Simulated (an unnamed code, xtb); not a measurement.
PBE against PBE0 for C3H4Si, multiplicity 1. Each level is taken at its own relaxed geometries (xtb for GFN2-xTB; the unnamed code for the rest; where no basis is named, def2-TZVP; DFT functionals carry a dispersion term only where D3 is named).

The structure compared is the lowest at PBE0 among those that both levels reach and that pass the checks made (modes over 15 cm⁻¹, clear bonding, no singlet with degenerate open orbitals and, where defined, T1 under 0.022 for singlets or 0.03 for open shells and <S²> within 0.1 of the pure value). Its geometry at PBE:

```xyz
8

Si    -0.5862     0.4921     0.0950
C      1.2151     0.4041     0.1318
C      2.4339     0.3757     0.1640
C     -1.5879    -0.8545    -0.2475
H     -1.1203     1.8448     0.3901
H      3.5057     0.3437     0.1907
H     -2.6746    -0.7615    -0.2609
H     -1.1857    -1.8445    -0.4629
```
Charge 0, spin multiplicity 1.

```
quantity                                                                               GFN2-xTB    PBE   PBE0
-------------------------------------------------------------------------------------  --------  -----  -----
C=[si]1cc1 (C2v) above C#C[SiH]=C (Cs) (kcal/mol)                                             -    8.6      …
C1C2=C1[SiH2]2 (C2v) above C#C[SiH]=C (Cs) (kcal/mol)                                         -   30.3      …
C#CC=[SiH2] (Cs) above C#C[SiH]=C (Cs) (kcal/mol)                                         -12.5    5.4      …
[SiH2]=C1C=C1 (Cs) above C#C[SiH]=C (Cs) (kcal/mol)                                           -   23.2      …
lost Si–C (bonds: 2 C–C, 3 C–H, 1 C–Si, 1 H–Si) (Cs) above C#C[SiH]=C (Cs) (kcal/mol)         -    3.1      …
mean C–C bond (Å)                                                                         1.203  1.220      …
mean C–H bond (Å)                                                                         1.068  1.084      …
shortest C–Si bond (Å)                                                                    1.749  1.713      …
longest C–Si bond (Å)                                                                     1.839  1.804  1.801
mean Si–H bond (Å)                                                                        1.458  1.484  1.474
highest mode (cm⁻¹)                                                                        3354   3381   3464
harmonic zero-point energy (kcal/mol)                                                     31.21  31.55  32.69
```

The row "lost Si–C" is the open chain H–Si–CH=C=CH2 (allenylsilylene), reached from the ring C=C1C=[SiH]1 when one Si–C bond broke during relaxation.

Task: Estimate the withheld PBE0 values from the levels shown.

Result: 
- C=[si]1cc1 (C2v) above C#C[SiH]=C (Cs) (kcal/mol), PBE0: 6.7
- C1C2=C1[SiH2]2 (C2v) above C#C[SiH]=C (Cs) (kcal/mol), PBE0: 27.7
- C#CC=[SiH2] (Cs) above C#C[SiH]=C (Cs) (kcal/mol), PBE0: 6.1
- [SiH2]=C1C=C1 (Cs) above C#C[SiH]=C (Cs) (kcal/mol), PBE0: 23.2
- lost Si–C (bonds: 2 C–C, 3 C–H, 1 C–Si, 1 H–Si) (Cs) above C#C[SiH]=C (Cs) (kcal/mol), PBE0: 2.9
- mean C–C bond (Å), PBE0: 1.207
- mean C–H bond (Å), PBE0: 1.078
- shortest C–Si bond (Å), PBE0: 1.697

PBE − PBE0: C=[si]1cc1 (C2v) above C#C[SiH]=C (Cs) (kcal/mol) +2.0; C1C2=C1[SiH2]2 (C2v) above C#C[SiH]=C (Cs) (kcal/mol) +2.6; C#CC=[SiH2] (Cs) above C#C[SiH]=C (Cs) (kcal/mol) -0.7; [SiH2]=C1C=C1 (Cs) above C#C[SiH]=C (Cs) (kcal/mol) 0.0; lost Si–C (bonds: 2 C–C, 3 C–H, 1 C–Si, 1 H–Si) (Cs) above C#C[SiH]=C (Cs) (kcal/mol) +0.2; mean C–C bond (Å) +0.012; mean C–H bond (Å) +0.007; shortest C–Si bond (Å) +0.015; longest C–Si bond (Å) +0.003; mean Si–H bond (Å) +0.009; highest mode (cm⁻¹) -83; harmonic zero-point energy (kcal/mol) -1.14.

A dash: that level gave no like point that passes the checks.

Energy differences are electronic, without zero-point terms. The ab initio and DFT runs are restricted. Only some starts were tried; other isomers or loose complexes may lie lower. Modes are matched by rank, not by symmetry. 

PBE0 is itself an approximate functional, so these are differences between two approximations. Differences are taken before rounding.
Bonds are judged by distance (1.2 times the sum of covalent radii, 1.32 for bridging hydrogen, 1.5 where pieces are held stiffly; atoms across a flat four-ring of two O, N, S or halogen bridges, and doubly bridged s-block atoms, are not joined).
